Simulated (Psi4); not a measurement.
C2H10GaNO (SMILES CNC.[OH][GaH2]), singlet, geometry from GFN2-xTB (such geometries of metal compounds can be far from the true shape), atoms displaced at random by about 0.03 Å a coordinate; PBE/STO-3G, gradient run with Psi4 1.11.

The Psi4 input:
```
memory 2 GB

molecule mol {
0 1
  Ga   -0.178620   -0.503695   -0.835772
  H     1.281369   -1.168302   -0.943793
  H    -1.398171   -1.362443   -0.715652
  O    -0.297327    1.054849   -1.600818
  H    -0.338720    1.392202   -2.467860
  C     1.268798    0.928292    1.437285
  N    -0.077622    0.376687    1.130589
  C    -0.474185   -0.513586    2.186512
  H     1.353240    1.513336    2.291497
  H     1.999469    0.153452    1.470063
  H     1.514490    1.588016    0.508622
  H    -0.625468    1.119023    1.034813
  H    -0.494514    0.047663    3.129134
  H     0.220236   -1.347699    2.217246
  H    -1.492944   -0.911693    1.973775
symmetry c1
no_reorient
no_com
}

set basis sto-3g
set reference rks

gradient('pbe')
print_variables()
```

Output, abridged:

```
gradient() will perform analytic gradient computation.

   => Loading Basis Set <=

    Name: STO-3G
    Role: ORBITAL
    Keyword: BASIS

         ---------------------------------------------------------
                                   SCF
               by Justin Turney, Rob Parrish, Andy Simmonett
                          and Daniel G. A. Smith
                              RKS Reference
         ---------------------------------------------------------

  ==> Geometry <==

    Molecular point group: c1
    Full point group: C1

    Geometry (in Angstrom), charge = 0, multiplicity = 1:

       Center              X                  Y                   Z               Mass
    ------------   -----------------  -----------------  -----------------  -----------------
         GA          -0.178620000000    -0.503695000000    -0.835772000000    68.925573500000
         H            1.281369000000    -1.168302000000    -0.943793000000     1.007825032230
         H           -1.398171000000    -1.362443000000    -0.715652000000     1.007825032230
         O           -0.297327000000     1.054849000000    -1.600818000000    15.994914619570
         H           -0.338720000000     1.392202000000    -2.467860000000     1.007825032230
         C            1.268798000000     0.928292000000     1.437285000000    12.000000000000
         N           -0.077622000000     0.376687000000     1.130589000000    14.003074004430
         C           -0.474185000000    -0.513586000000     2.186512000000    12.000000000000
         H            1.353240000000     1.513336000000     2.291497000000     1.007825032230
         H            1.999469000000     0.153452000000     1.470063000000     1.007825032230
         H            1.514490000000     1.588016000000     0.508622000000     1.007825032230
         H           -0.625468000000     1.119023000000     1.034813000000     1.007825032230
         H           -0.494514000000     0.047663000000     3.129134000000     1.007825032230
         H            0.220236000000    -1.347699000000     2.217246000000     1.007825032230
         H           -1.492944000000    -0.911693000000     1.973775000000     1.007825032230

  Running in c1 symmetry.

  Rotational constants: A =      0.16893  B =      0.06620  C =      0.05529 [cm^-1]
  Rotational constants: A =   5064.39485  B =   1984.76241  C =   1657.48254 [MHz]
  Nuclear repulsion =  393.028289475197596

  Charge       = 0
  Multiplicity = 1
  Electrons    = 68
  Nalpha       = 34
  Nbeta        = 34

  ==> Algorithm <==

  SCF Algorithm Type is DF.
  DIIS enabled.
  MOM disabled.
  Fractional occupation disabled.
  Guess Type is SAD.
  Energy threshold   = 1.00e-08
  Density threshold  = 1.00e-08
  Integral threshold = 1.00e-12

  ==> Primary Basis <==

  Basis Set: STO-3G
    Blend: STO-3G
    Number of shells: 30
    Number of basis functions: 48
    Number of Cartesian functions: 49
    Spherical Harmonics?: true
    Max angular momentum: 2

  ==> DFT Potential <==

   => LibXC <=

    Version 7.1.2
    S. Lehtola, C. Steigemann, M. J. T. Oliveira, and M. A. L. Marques,  SoftwareX 7, 1–5 (2018) (10.1016/j.softx.2017.11.002)

   => Composite Functional: PBE <=

    PBE GGA Exchange-Correlation Functional

    J.P. Perdew et. al., Phys. Rev. Lett., 77(18), 3865-3868, 1996

    Deriv               =              1
    GGA                 =           TRUE
    Meta                =          FALSE

    Exchange Hybrid     =          FALSE
    MP2 Hybrid          =          FALSE

   => Exchange Functionals <=

    1.0000     XC_GGA_X_PBE

   => Correlation Functionals <=

    1.0000     XC_GGA_C_PBE

   => LibXC Density Thresholds  <==

    XC_GGA_C_PBE:  1.00E-12
    XC_GGA_X_PBE:  1.00E-15

   => Molecular Quadrature <=

    Radial Scheme          =       TREUTLER
    Pruning Scheme         =           NONE
    Nuclear Scheme         =       TREUTLER

    Blocking Scheme        =         OCTREE
    BS radius alpha        =              1
    Pruning alpha          =              1
    Radial Points          =             75
    Spherical Points       =            302
    Total Points           =         317622
    Total Blocks           =           2410
    Max Points             =            256
    Max Functions          =             46
    Weights Tolerance      =       1.00E-15

   => Loading Basis Set <=

    Name: (STO-3G AUX)
    Role: JKFIT
    Keyword: DF_BASIS_SCF

  ==> Integral Setup <==

  SCF_SUBTYPE=INCORE selected. In-core MEM_DF algorithm will be used.
  Using in-core AOs.

  ==> MemDFJK: Density-Fitted J/K Matrices <==

    J tasked:                   Yes
    K tasked:                    No
    wK tasked:                   No
    Algorithm:                 Core
    Schwarz Cutoff:           1E-12
    Mask sparsity (%):       3.6458
    Fitting Condition:        1E-10

   => Auxiliary Basis Set <=

  Basis Set: (STO-3G AUX)
    Blend: DEF2-UNIVERSAL-JKFIT
    Number of shells: 220
    Number of basis functions: 750
    Number of Cartesian functions: 935
    Spherical Harmonics?: true
    Max angular momentum: 5

  Minimum eigenvalue in the overlap matrix is 2.1255253585E-01.
  Reciprocal condition number of the overlap matrix is 8.1815553683E-02.
    Using symmetric orthogonalization.

  ==> Pre-Iterations <==

  SCF Guess: Superposition of Atomic Densities via on-the-fly atomic UHF (no occupation information).

   -------------------------
    Irrep   Nso     Nmo
   -------------------------
     A         48      48
   -------------------------
    Total      48      48
   -------------------------

  ==> Iterations <==

                           Total Energy        Delta E     RMS |[F,P]|

   @DF-RKS iter SAD: -2107.77796131801369   -2.10778e+03   0.00000e+00
   @DF-RKS iter   1: -2110.17716110465017   -2.39920e+00   1.77106e-02 DIIS/ADIIS
   @DF-RKS iter   2: -2046.32336930786710    6.38538e+01   1.03990e-01 ADIIS
[...]
  @DF-RKS Final Energy: -2111.05674847264208
    Total Energy =                      -2111.0567484726420844
[...]
 Dipole Y            :          3.0358021           -1.9410379            1.0947642
 Dipole Z            :          2.7689768           -1.0596186            1.7093583
 Magnitude           :                                                    2.0331556

 ------------------------------------------------------------------------------------

         ------------------------------------------------------------
                                   SCF GRAD
                          Rob Parrish, Justin Turney,
                       Andy Simmonett, and Alex Sokolov
         ------------------------------------------------------------

  ==> Geometry <==

    Molecular point group: c1
    Full point group: C1

    Geometry (in Angstrom), charge = 0, multiplicity = 1:

       Center              X                  Y                   Z               Mass
    ------------   -----------------  -----------------  -----------------  -----------------
         GA          -0.178620000000    -0.503695000000    -0.835772000000    68.925573500000
         H            1.281369000000    -1.168302000000    -0.943793000000     1.007825032230
         H           -1.398171000000    -1.362443000000    -0.715652000000     1.007825032230
         O           -0.297327000000     1.054849000000    -1.600818000000    15.994914619570
         H           -0.338720000000     1.392202000000    -2.467860000000     1.007825032230
         C            1.268798000000     0.928292000000     1.437285000000    12.000000000000
         N           -0.077622000000     0.376687000000     1.130589000000    14.003074004430
         C           -0.474185000000    -0.513586000000     2.186512000000    12.000000000000
         H            1.353240000000     1.513336000000     2.291497000000     1.007825032230
         H            1.999469000000     0.153452000000     1.470063000000     1.007825032230
         H            1.514490000000     1.588016000000     0.508622000000     1.007825032230
         H           -0.625468000000     1.119023000000     1.034813000000     1.007825032230
         H           -0.494514000000     0.047663000000     3.129134000000     1.007825032230
         H            0.220236000000    -1.347699000000     2.217246000000     1.007825032230
         H           -1.492944000000    -0.911693000000     1.973775000000     1.007825032230

  Nuclear repulsion =  393.028289475197596

  ==> Basis Set <==

  Basis Set: STO-3G
    Blend: STO-3G
    Number of shells: 30
    Number of basis functions: 48
    Number of Cartesian functions: 49
    Spherical Harmonics?: true
    Max angular momentum: 2

  ==> DFJKGrad: Density-Fitted SCF Gradients <==

    Gradient:                    1
    J tasked:                  Yes
    K tasked:                   No
    wK tasked:                  No
    Integrals threads:           1
    Schwarz Cutoff:          1E-12
    Fitting Condition:       1E-10

   => Auxiliary Basis Set <=

  Basis Set: (STO-3G AUX)
    Blend: DEF2-UNIVERSAL-JKFIT
    Number of shells: 220
    Number of basis functions: 750
    Number of Cartesian functions: 935
    Spherical Harmonics?: true
    Max angular momentum: 5

  ==> DFT Potential <==

   => LibXC <=

    Version 7.1.2
    S. Lehtola, C. Steigemann, M. J. T. Oliveira, and M. A. L. Marques,  SoftwareX 7, 1–5 (2018) (10.1016/j.softx.2017.11.002)

   => Composite Functional: PBE <=

    PBE GGA Exchange-Correlation Functional

    J.P. Perdew et. al., Phys. Rev. Lett., 77(18), 3865-3868, 1996

    Deriv               =              1
    GGA                 =           TRUE
    Meta                =          FALSE

    Exchange Hybrid     =          FALSE
    MP2 Hybrid          =          FALSE

   => Exchange Functionals <=

    1.0000     XC_GGA_X_PBE

   => Correlation Functionals <=

    1.0000     XC_GGA_C_PBE

   => LibXC Density Thresholds  <==

    XC_GGA_C_PBE:  1.00E-12
    XC_GGA_X_PBE:  1.00E-15

   => Molecular Quadrature <=

    Radial Scheme          =       TREUTLER
    Pruning Scheme         =           NONE
    Nuclear Scheme         =       TREUTLER

    Blocking Scheme        =         OCTREE
    BS radius alpha        =              1
    Pruning alpha          =              1
    Radial Points          =             75
    Spherical Points       =            302
    Total Points           =         317622
    Total Blocks           =           2410
    Max Points             =            256
    Max Functions          =             46
    Weights Tolerance      =       1.00E-15

  -Total Gradient:
     Atom            X                  Y                   Z
    ------   -----------------  -----------------  -----------------
       1        0.006794827181    -0.003644081409     0.065976959537
       2        0.045877700974    -0.030196195643    -0.013137997206
       3       -0.042650234178    -0.035343035440    -0.007106369957
       4       -0.011439917811     0.081578405358    -0.154508196885
       5        0.001003795967    -0.012092311816     0.086568952756
       6       -0.018056505401    -0.027311281516     0.098002714155
       7       -0.108862001904     0.110013871310     0.052377339496
       8        0.045584793473     0.023811209584    -0.030648012833
       9        0.005206646439    -0.034795977256    -0.056430678372
      10       -0.020242393951     0.028766686176    -0.000585071803
      11        0.002942238014     0.017938869263    -0.030926563030
      12        0.109677369909    -0.131796044348     0.011021272907
      13       -0.000762373186     0.001580477683    -0.015187173510
      14       -0.011182097167     0.012321309545    -0.003820095398
      15       -0.003854996908    -0.000767493101    -0.001518370661

  Variable Map:
  ----------------------------------------------------------------------------
[...]
  Array Variable Map:
  ----------------------------------------------------------------------------
[...]
[...]
```
